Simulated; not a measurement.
Question: Cm IV, 93 electrons, occupied as [Rn] 5f7 (the NIST ground configuration). All-electron calculation, scalar-relativistic Kohn-Sham, PW91, spin-polarised, spherical densities, finite nucleus; open shells are filled with parallel spins first (spin-orbit coupling, left out, can overturn this in heavy ions); Fermi nuclear charge, rms radius 5.8153 fm. Program: a radial shooting solver on a logarithmic mesh with Libxc functionals. Some entries of the table are withheld. Estimate them.

orbital  occ.  eigenvalue (eV)  <r> (bohr)
1s down     1        -128734.9     0.01280
1s up       1        -128734.9     0.01280
2s up       1        -24495.23     0.05371
2s down     1        -24495.21     0.05371
2p up       3        -20051.79     0.05064
2p down     3        -20051.76     0.05064
3s up       1        -6290.472      0.1387
3s down     1        -6289.638      0.1387
3p up       3        -5068.990      0.1439
3p down     3        -5068.113      0.1439
3d up       5        -4074.583      0.1312
3d down     5        -4073.894      0.1312
4s up       1        -1662.788      0.2989
4s down     1        -1662.249      0.2989
4p up       3        -1264.234      0.3237
4p down     3        -1263.784      0.3237
4d up       5        -886.1364      0.3351
4d down     5        -885.6369      0.3351
4f up       7        -494.3302      0.3275
4f down     7        -493.5319      0.3274
5s up       1        -398.2948      0.6142
5s down     1        -395.6411      0.6125
5p up       3        -272.7172      0.6934
5p down     3        -269.2659      0.6911
5d up       5        -146.5959      0.8058
5d down     5        -142.4559      0.8032
6s up       1         -81.4829       1.336
6s down     1         -77.6108       1.350
6p up       3         -50.8418       1.639
6p down     3         -47.9730       1.671
5f up       7         -32.3233         (1)
5f down     0         -28.2201         (2)
6d up       0         -23.7806         (3)
7s up       0         -23.7513         (4)
7s down     0         -22.8988         (5)
6d down     0         -22.3686         (6)
7p up       0         -17.0557       3.757

Answer: 
(1) 5f up <r> (bohr): 1.188
(2) 5f down <r> (bohr): 1.225
(3) 6d up <r> (bohr): 2.379
(4) 7s up <r> (bohr): 3.069
(5) 7s down <r> (bohr): 3.119
(6) 6d down <r> (bohr): 2.464

Timing: the run behind this needed 0.4 s on one thread (processor not recorded).
